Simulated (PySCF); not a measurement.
C₄H₄BN, SMILES C#CB1CN=C1. Atoms are numbered in the order given.

```xyz
10

C      2.7154    -0.0100     0.3087
C      1.5210    -0.1037     0.0820
B      0.0465    -0.2606    -0.2215
C     -0.9615     0.6148    -0.9951
N     -1.7762     0.5161     0.0175
C     -1.2013    -0.7374     0.6420
H      3.7681     0.0727     0.5092
H     -1.0725     1.3720    -1.7810
H     -1.7619    -1.6127     0.2893
H     -1.1744    -0.7237     1.7425
```

Geometry optimised at B3LYP-D3(BJ)/def2-SVP. This is a generated structure with no PubChem entry under its InChIKey; it may be hypothetical.

Level of theory: B3LYP/pcSseg-1 run with PySCF.

GIAO shieldings, no solvent; atoms listed in one row are averaged. δ = σ(ref) − σ: ¹³C against TMS (σ = 181.3 ppm); ¹¹B against BF3 (σ = 86.3 ppm); ¹⁵N against NH3 (σ = 265.5 ppm); ¹H against TMS (σ = 31.68 ppm), references at their B3LYP-D3(BJ)/def2-TZVP geometries, non-relativistic.

| nucleus | atoms | count | δ (ppm) |
|---|---|---|---|
| ¹³C | C4 | 1 | 223.7 |
| ¹³C | C1 | 1 | 117.4 |
| ¹³C | C2 | 1 | 89.6 |
| ¹³C | C6 | 1 | 69.4 |
| ¹¹B | B3 | 1 | 15.1 |
| ¹⁵N | N5 | 1 | 500.1 |
| ¹H | H8 | 1 | 9.90 |
| ¹H | H9 | 1 | 4.32 |
| ¹H | H10 | 1 | 3.84 |
| ¹H | H7 | 1 | 3.74 |
